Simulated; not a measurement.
# Cost against result

Saddle point of C₂H₁₀BN, closed shell (CH₅B ([BH2][CH3]) + CH₅N ([CH3][NH2]) → CH₆BN ([BH2][NH][CH3]) + CH₄; bonds formed: C2–H5; dative contacts that become bonds: B1–N6; bonds broken: B1–C2, H5–N6), PBE0-D4/def2-TZVP structure:

```xyz
14
angstrom
B -0.8719 -0.4377 -0.1215
C 0.0691 -1.3450 1.1750
H -0.6518 -1.0560 -1.1281
H -1.9984 -0.4140 0.2937
H 0.1437 -0.0559 0.7756
N -0.1757 0.9621 -0.0720
C 0.7451 1.3279 -1.1240
H -0.0524 -1.0965 2.2334
H 1.1043 -1.6316 0.9739
H -0.5587 -2.2143 0.9784
H -0.7661 1.7184 0.2348
H 1.2944 2.2385 -0.8697
H 0.2430 1.4778 -2.0886
H 1.4753 0.5264 -1.2610
```

Barriers are electronic and count from the start structure reached by relaxing down the imaginary mode.

Program: an electronic-structure code. Basis: as named in each row. Cores are frozen in the correlated methods. B3LYP uses VWN-RPA correlation. Extrapolation: Hartree–Fock as exp(−7.88 √X), correlation as X^−2.97.

Times are rough, for one single point on 4 threads of a shared host (Intel Xeon).

The estimate by CCSD(T) at an estimated basis limit (MP2 extrapolated from triple and quadruple zeta, plus CCSD(T) − MP2 in triple zeta) is 191.7 kJ/mol.

```csv
method,basis,time (s),barrier (kJ/mol),method less estimate
HF,STO-3G,under 1,325.6,133.9
PBE-D4,STO-3G,under 1,213.6,21.9
SPW92,def2-SVP,1,144.2,-47.5
B3LYP-D4,6-31G,2,194.0,2.3
PBE-D4,def2-SVP,2,156.8,-34.9
PBE0-D4,def2-SVP,2,172.7,-19.0
SPW92,def2-TZVPP,2,151.0,-40.7
PBE-D4,def2-TZVPP,4,162.2,-29.5
BLYP-D4,def2-TZVPP,4,174.3,-17.4
PBE0-D4,def2-TZVPP,5,176.6,-15.1
BHLYP-D4,def2-TZVPP,5,202.1,10.4
B3LYP-D4,def2-TZVPP,5,184.6,-7.1
wB97M-V,def2-SVP,6,180.8,-10.9
CAM-B3LYP-D4,def2-TZVPP,6,188.6,-3.1
r2SCAN-D4,def2-TZVPP,6,173.7,-18.0
r2SCAN0-D4,def2-TZVPP,8,183.2,-8.5
CCSD(T),def2-SVP,8,199.7,8.0
RPA on PBE,def2-TZVPP,10,193.9,2.2
B2PLYP,def2-TZVPP,11,187.5,-4.2
PBE-QIDH,def2-TZVPP,11,187.2,-4.5
B97M-V,def2-TZVPP,12,188.3,-3.4
wB97X-V,def2-TZVPP,12,188.3,-3.4
wB97M-V,def2-TZVPP,12,186.7,-5.0
MP2,def2-QZVPP,49,185.1,-6.6
CCSD(T),def2-TZVPP,180,194.6,2.9
```

All methods are single points on the PBE0-D4 structures.

T1 diagnostic: at most 0.012.

The step is the kind of exchange with an N–H group that builds nitride films in atomic layer and chemical vapour deposition.

Labels in which every atom is bracketed show which atoms are joined, not bond orders.
